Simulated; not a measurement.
All-electron atom: Xe+ in [Kr] 4d10 5s2 5p5. All-electron calculation, scalar-relativistic Kohn-Sham, SCAN, spin-unpolarised, spherical densities, finite nucleus; meta-GGA in the generalised Kohn-Sham scheme; Fermi nuclear charge, rms radius 4.7859 fm. Program: a radial shooting solver on a logarithmic mesh with Libxc functionals.

Local quantities along the radius. ELF = 1/(1 + alpha^2) is the electron localisation function; alpha = (tau - tau_W)/tau_unif compares the Pauli kinetic energy density with that of the uniform gas; s = |grad rho|/(2 (3 pi^2)^(1/3) rho^(4/3)) is the reduced gradient; -r V(r) is the screened charge that the Kohn-Sham potential presents (atomic units); r v_xc is r times the local exchange-correlation potential (hartree bohr, multiplicative part alone). tau is taken from the large components.

r (bohr),ELF,alpha,s,-r V(r),r v_xc
0.001077,0.999,0.02358,0.7620,53.75,-0.1073
0.001426,0.999,0.02383,0.6732,53.65,-0.1247
0.001901,0.999,0.02478,0.6071,53.52,-0.1486
0.002516,0.999,0.02660,0.5627,53.34,-0.1786
0.003355,0.999,0.02983,0.5341,53.11,-0.2177
0.004439,0.999,0.03503,0.5211,52.81,-0.2645
0.005874,0.998,0.04374,0.5219,52.41,-0.3203
0.007834,0.996,0.05955,0.5377,51.88,-0.3865
0.01037,0.992,0.08863,0.5691,51.21,-0.4581
0.01383,0.978,0.1510,0.6196,50.33,-0.5388
0.01829,0.923,0.2893,0.6819,49.27,-0.6386
0.0244,0.720,0.6239,0.7278,47.93,-0.7561
0.03228,0.408,1.205,0.6584,46.39,-0.9485
0.04306,0.331,1.423,0.4215,43.98,-0.7078
0.05697,0.538,0.9274,0.2822,41.51,-0.7970
0.07599,0.740,0.5926,0.3457,38.71,-1.066
0.1005,0.685,0.6787,0.4797,35.45,-1.153
0.1341,0.377,1.285,0.4763,31.71,-1.179
0.1774,0.401,1.221,0.2407,27.46,-0.9442
0.2348,0.710,0.6390,0.2803,23.80,-1.478
0.3131,0.719,0.6258,0.5456,19.76,-1.516
0.4143,0.255,1.710,0.6711,15.63,-0.9655
0.5525,0.409,1.202,0.1853,11.99,-0.9349
0.7311,0.769,0.5476,0.3583,9.331,-1.546
0.9751,0.591,0.8324,0.6800,5.714,-0.4776
1.29,0.272,1.638,0.7310,4.603,-1.071
1.721,0.509,0.9817,0.5509,3.263,-1.003
2.277,0.791,0.5145,0.8298,2.580,-1.113
3.037,0.657,0.7227,1.585,1.855,-0.7493
4.018,0.220,1.881,3.486,0.8447,0.1691
5.359,0.013,8.775,9.984,1.173,-0.1725
7.091,0.000,73.25,38.15,1.061,-0.06055

On this mesh the ELF has minima near r = 0.037, 0.15, 0.48, 1.3 bohr, which separate the shells, and maxima near 0.087 (0.75), 0.27 (0.76), 0.73 (0.77), 2.3 (0.79).

Cost: the calculation behind this took 0.17 s of wall time on one thread (processor not recorded).
